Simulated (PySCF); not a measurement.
PySCF input (PW6B95/def2-TZVPD):

```python
from pyscf import gto, scf, dft

mol = gto.M(
    atom='''
    B    -0.00000000   -0.00000000   -1.23654853
    Cl    0.00000000    0.00000000    0.36369074
    ''',
    basis='def2-tzvpd',
    charge=1,
    spin=1,
    symmetry='C2v',
    verbose=4,
)

mf = dft.UKS(mol, xc='pw6b95').density_fit(auxbasis='def2-universal-jkfit')
mf.grids.level = 3
mf.conv_tol = 1e-9
mf.max_cycle = 100
mf.max_memory = 1500
mf.kernel()
if not mf.converged:
    mf = mf.newton()
    mf.kernel(mf.make_rdm1())
mf.analyze()
```

Output:

```
PySCF version 2.14.0

[INPUT] verbose = 4
[INPUT] num. atoms = 2
[INPUT] num. electrons = 21
[INPUT] charge = 1
[INPUT] spin (= nelec alpha-beta = 2S) = 1
[INPUT] symmetry C2v subgroup None
[INPUT] Mole.unit = angstrom
[INPUT] Symbol           X                Y                Z      unit          X                Y                Z       unit  Magmom
[INPUT]  1 B      0.000000000000   0.000000000000  -1.236548530000 AA    0.000000000000   0.000000000000  -2.336738061434 Bohr   0.0
[INPUT]  2 Cl     0.000000000000   0.000000000000   0.363690740000 AA    0.000000000000   0.000000000000   0.687275892640 Bohr   0.0

nuclear repulsion = 28.1083359041676
point group symmetry = Coov, use subgroup C2v
symmetry origin: [ 0.00000000e+00  0.00000000e+00 -6.01276499e-09]
symmetry axis x: [1. 0. 0.]
symmetry axis y: [0. 1. 0.]
symmetry axis z: [0. 0. 1.]
num. orbitals of irrep A1 = 37
num. orbitals of irrep A2 = 8
num. orbitals of irrep B1 = 19
num. orbitals of irrep B2 = 19
number of shells = 29
number of NR pGTOs = 124
number of NR cGTOs = 83
basis = def2-tzvpd
ecp = {}

******** <class 'pyscf.df.df_jk.DFSymAdaptedUKS'> ********
method = DFSymAdaptedUKS
initial guess = minao
damping factor = 0
level_shift factor = 0
DIIS = <class 'pyscf.scf.diis.CDIIS'>
diis_start_cycle = 1
diis_space = 8
diis_damp = 0
SCF conv_tol = 1e-09
SCF conv_tol_grad = None
SCF max_cycles = 100
direct_scf = False
number electrons alpha = 11  beta = 10
XC library pyscf.dft.libxc version 7.1.2
    S. Lehtola, C. Steigemann, M. J. T. Oliveira, and M. A. L. Marques,  SoftwareX 7, 1–5 (2018)
XC functionals = pw6b95
    Y. Zhao and D. G. Truhlar,  J. Phys. Chem. A 109, 5656 (2005)
radial grids:
    Treutler-Ahlrichs [JCP 102, 346 (1995); DOI:10.1063/1.469408] (M4) radial grids

becke partition: Becke, JCP 88, 2547 (1988); DOI:10.1063/1.454033
pruning grids: <function nwchem_prune>
grids dens level: 3
symmetrized grids: C2v
atomic radii adjust function: <function treutler_atomic_radii_adjust>
small_rho_cutoff = 0
Freeze 0 electrons in irreps []
    21 free electrons in irreps A1 A2 B1 B2
Set gradient conv threshold to 3.16228e-05
tot grids = 32928
[...]
beta  HOMO (B2) = -0.695647424754421  LUMO (A1) = -0.440779941651478
  HOMO = -0.644476421787  LUMO = -0.440779941651  gap/eV = 5.54286
Extra cycle  E= -485.036384663315  delta_E= -7.96e-13  |g|= 2.62e-06  |ddm|= 4.26e-06
converged SCF energy = -485.036384663315  <S^2> = 0.75643635  2S+1 = 2.006426
**** SCF Summaries ****
Total Energy =                        -485.036384663315118
Nuclear Repulsion Energy =              28.108335904167632
One-electron Energy =                 -716.742385034893687
Two-electron Energy =                  203.597664467410937
Two-electron Coulomb Energy =          235.982695915026483
DFT Exchange-Correlation Energy =      -32.385031447615532
HOMO-LUMO gap [eV] =                     5.542863551875927
Wave-function symmetry = A1
alpha occupancy for each irrep:     A1   A2   B1   B2
                                     7    0    2    2
beta  occupancy for each irrep:     A1   A2   B1   B2
                                     6    0    2    2
**** MO energy ****
alpha MO #1 (A1 #1), energy= -102.284777646703 occ= 1
alpha MO #2 (A1 #2), energy= -9.9238677610905 occ= 1
alpha MO #3 (A1 #3), energy= -7.65520292470076 occ= 1
alpha MO #4 (B1 #1), energy= -7.64995869316238 occ= 1
alpha MO #5 (B2 #1), energy= -7.64995869316238 occ= 1
alpha MO #6 (A1 #4), energy= -7.32523770855026 occ= 1
alpha MO #7 (A1 #5), energy= -1.22126207214603 occ= 1
alpha MO #8 (A1 #6), energy= -0.83155263281802 occ= 1
alpha MO #9 (B1 #2), energy= -0.697383611377576 occ= 1
alpha MO #10 (B2 #2), energy= -0.697383611377576 occ= 1
alpha MO #11 (A1 #7), energy= -0.644476421786742 occ= 1
alpha MO #12 (B1 #3), energy= -0.368689933492703 occ= 0
alpha MO #13 (B2 #3), energy= -0.368689933492702 occ= 0
alpha MO #14 (A1 #8), energy= -0.161875703075691 occ= 0
alpha MO #15 (A1 #9), energy= -0.153701270302535 occ= 0
alpha MO #16 (B1 #4), energy= -0.10923628483917 occ= 0
alpha MO #17 (B2 #4), energy= -0.109236284839172 occ= 0
alpha MO #18 (A1 #10), energy= -0.0939040924521837 occ= 0
alpha MO #19 (A1 #11), energy= -0.0877119447724952 occ= 0
alpha MO #20 (A2 #1), energy= -0.0877119250255479 occ= 0
alpha MO #21 (A1 #12), energy= -0.0744218170592718 occ= 0
alpha MO #22 (B1 #5), energy= -0.031153819803027 occ= 0
alpha MO #23 (B2 #5), energy= -0.0311538198030341 occ= 0
alpha MO #24 (B1 #6), energy= 0.0220227254641241 occ= 0
alpha MO #25 (B2 #6), energy= 0.0220227254641188 occ= 0
alpha MO #26 (A1 #13), energy= 0.0255087654315908 occ= 0
alpha MO #27 (A1 #14), energy= 0.0301076073711085 occ= 0
alpha MO #28 (A2 #2), energy= 0.0301078642303924 occ= 0
alpha MO #29 (A1 #15), energy= 0.0470525839604746 occ= 0
alpha MO #30 (B1 #7), energy= 0.0527435519793471 occ= 0
alpha MO #31 (B2 #7), energy= 0.05274355197934 occ= 0
alpha MO #32 (A1 #16), energy= 0.0747402418311722 occ= 0
alpha MO #33 (A1 #17), energy= 0.188707569010376 occ= 0
alpha MO #34 (A1 #18), energy= 0.243690030476934 occ= 0
alpha MO #35 (A2 #3), energy= 0.243690215224121 occ= 0
alpha MO #36 (B1 #8), energy= 0.26707156701066 occ= 0
alpha MO #37 (B2 #8), energy= 0.267071567010655 occ= 0
alpha MO #38 (A1 #19), energy= 0.311990162009412 occ= 0
alpha MO #39 (A1 #20), energy= 0.374000097795754 occ= 0
alpha MO #40 (A2 #4), energy= 0.374000671377265 occ= 0
alpha MO #41 (B1 #9), energy= 0.396331769418248 occ= 0
alpha MO #42 (B2 #9), energy= 0.396331769418213 occ= 0
alpha MO #43 (A1 #21), energy= 0.471965823880339 occ= 0
alpha MO #44 (B1 #10), energy= 0.480859166389415 occ= 0
alpha MO #45 (B2 #10), energy= 0.480859166389413 occ= 0
alpha MO #46 (A1 #22), energy= 0.589904167755922 occ= 0
alpha MO #47 (A1 #23), energy= 0.637191211328556 occ= 0
alpha MO #48 (B1 #11), energy= 0.691405601207205 occ= 0
alpha MO #49 (B2 #11), energy= 0.691405601207194 occ= 0
alpha MO #50 (A1 #24), energy= 0.854821277739561 occ= 0
alpha MO #51 (A1 #25), energy= 0.99428215350736 occ= 0
alpha MO #52 (A2 #5), energy= 1.30234139519799 occ= 0
alpha MO #53 (A1 #26), energy= 1.30234193170236 occ= 0
alpha MO #54 (B1 #12), energy= 1.35137990024266 occ= 0
alpha MO #55 (B2 #12), energy= 1.35137990024267 occ= 0
alpha MO #56 (B1 #13), energy= 1.43056967293974 occ= 0
alpha MO #57 (B2 #13), energy= 1.43056967293974 occ= 0
alpha MO #58 (A1 #27), energy= 1.52239646570897 occ= 0
alpha MO #59 (A2 #6), energy= 1.52239829059116 occ= 0
alpha MO #60 (A1 #28), energy= 1.58368469033528 occ= 0
alpha MO #61 (B1 #14), energy= 1.61255626109088 occ= 0
alpha MO #62 (B2 #14), energy= 1.61255626109087 occ= 0
alpha MO #63 (A1 #29), energy= 1.62779903519185 occ= 0
alpha MO #64 (A2 #7), energy= 1.62780620849699 occ= 0
alpha MO #65 (A1 #30), energy= 1.73137830170675 occ= 0
alpha MO #66 (B1 #15), energy= 1.78562620317021 occ= 0
alpha MO #67 (B2 #15), energy= 1.7856262031702 occ= 0
alpha MO #68 (B1 #16), energy= 1.79272926264508 occ= 0
alpha MO #69 (B2 #16), energy= 1.79272926264508 occ= 0
alpha MO #70 (B1 #17), energy= 2.07284336311994 occ= 0
alpha MO #71 (B2 #17), energy= 2.07284336311994 occ= 0
alpha MO #72 (A2 #8), energy= 2.08679201300407 occ= 0
alpha MO #73 (A1 #31), energy= 2.08679226601889 occ= 0
alpha MO #74 (A1 #32), energy= 2.17520134179953 occ= 0
alpha MO #75 (A1 #33), energy= 2.41794135193336 occ= 0
alpha MO #76 (B1 #18), energy= 2.72445781861183 occ= 0
alpha MO #77 (B2 #18), energy= 2.72445781861181 occ= 0
alpha MO #78 (A1 #34), energy= 3.05043363262611 occ= 0
alpha MO #79 (B1 #19), energy= 10.5262492414708 occ= 0
alpha MO #80 (B2 #19), energy= 10.5262492414708 occ= 0
alpha MO #81 (A1 #35), energy= 10.8971429431059 occ= 0
alpha MO #82 (A1 #36), energy= 13.4227842829309 occ= 0
alpha MO #83 (A1 #37), energy= 25.1752576090174 occ= 0
beta  MO #1 (A1 #1), energy= -102.284486979123 occ= 1
beta  MO #2 (A1 #2), energy= -9.92356845314823 occ= 1
beta  MO #3 (A1 #3), energy= -7.65263646057793 occ= 1
beta  MO #4 (B1 #1), energy= -7.65063543633505 occ= 1
beta  MO #5 (B2 #1), energy= -7.65063543633505 occ= 1
beta  MO #6 (A1 #4), energy= -7.30570294456249 occ= 1
beta  MO #7 (A1 #5), energy= -1.21627659452983 occ= 1
beta  MO #8 (A1 #6), energy= -0.816186126500781 occ= 1
beta  MO #9 (B1 #2), energy= -0.695647424754426 occ= 1
beta  MO #10 (B2 #2), energy= -0.695647424754421 occ= 1
beta  MO #11 (A1 #7), energy= -0.440779941651478 occ= 0
beta  MO #12 (B1 #3), energy= -0.328632291373053 occ= 0
beta  MO #13 (B2 #3), energy= -0.328632291373056 occ= 0
beta  MO #14 (A1 #8), energy= -0.152664064376 occ= 0
beta  MO #15 (A1 #9), energy= -0.140638200659953 occ= 0
beta  MO #16 (B1 #4), energy= -0.104162702851189 occ= 0
beta  MO #17 (B2 #4), energy= -0.104162702851186 occ= 0
beta  MO #18 (A1 #10), energy= -0.0837306262757205 occ= 0
beta  MO #19 (A2 #1), energy= -0.0837305850993083 occ= 0
```
